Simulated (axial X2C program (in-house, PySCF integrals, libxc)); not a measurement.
Spin–orbit effects down a group: molecules with H (ions), HF

Calculated with an in-house relativistic program for diatomic molecules, spin-free (one-electron X2C) or two-component (2c: spin–orbit coupling with atomic mean-field Coulomb and Gaunt terms, which also bring small scalar terms), in Dyall basis sets with cores contracted in-house; open shells are unrestricted.

Basis sets: Cr dyall-cv3z, H dyall-v3z, Mo dyall-cv3z, Sg dyall-cv3z, W dyall-cv3z.

```tsv
molecule	spin-free state	Re (Å)	ωe (cm⁻¹)	De (eV)	2c state	Re 2c (Å)	ωe 2c (cm⁻¹)	De 2c (eV)
CrH⁺	M_S = 2, Λ = 0	1.655	1822.6	0.59	Ω = 2	1.655	1822.4	0.58
MoH⁺	M_S = 2, Λ = 0	1.710	1819.7	0.63	Ω = 2	1.710	1817.8	0.62
WH⁺	M_S = 2, Λ = 1	1.715	1918.3	1.29	Ω = 1	1.716	1917.7	n/a
SgH⁺	M_S = 2, Λ = 1	1.732	2139.3	2.21	Ω = 0	1.707	2198.8	0.90
```

Work out the shifts from the spin-free to the two-component result.



```json
{"molecule": "CrH⁺", "2c state": "Ω = 2", "ΔRe (Å)": "0.000", "Δωe (cm⁻¹)": "-0.2", "ΔDe (eV)": "-0.01"}
{"molecule": "MoH⁺", "2c state": "Ω = 2", "ΔRe (Å)": "0.000", "Δωe (cm⁻¹)": "-1.9", "ΔDe (eV)": "-0.01"}
{"molecule": "WH⁺", "2c state": "Ω = 1", "ΔRe (Å)": "0.001", "Δωe (cm⁻¹)": "-0.6", "ΔDe (eV)": "n/a"}
{"molecule": "SgH⁺", "2c state": "Ω = 0", "ΔRe (Å)": "other state", "Δωe (cm⁻¹)": "other state", "ΔDe (eV)": "n/a"}
```

Shifts of one unit in the last digit are rounding.

Fragments in 2c: Cr+ + H, Mo+ + H, W+ + H, Sg+ + H. Each entry is the lowest single determinant of a limited PBE0 search at one distance. De goes to single-determinant-based atoms at the same level (for ions the charge split of lowest energy) and is withheld (n/a) where an atom does not fit its ground term or J level. Main or longest-lived isotopes. One determinant is a doubtful description, or other states lie close, for CrH⁺, MoH⁺, WH⁺, SgH⁺; these need not be ground states, and all values refer to the states named. Some open-shell Ω = 0 determinants are out of reach, so the Ω given for CrH⁺, MoH⁺, WH⁺ need not be the lowest component. With several unpaired electrons the Ω given is that of one determinant, not necessarily of the lowest component. The lowest determinant changes configuration between the Hamiltonians for SgH⁺, so two states are compared there.

Cost: 8 timed runs behind this (inputs of 2 atoms) took 1.3 to 12 s of wall time each (median 6 s), on one thread of various Arm Neoverse and Intel Xeon processors. The hosts were shared, so the times are rough.
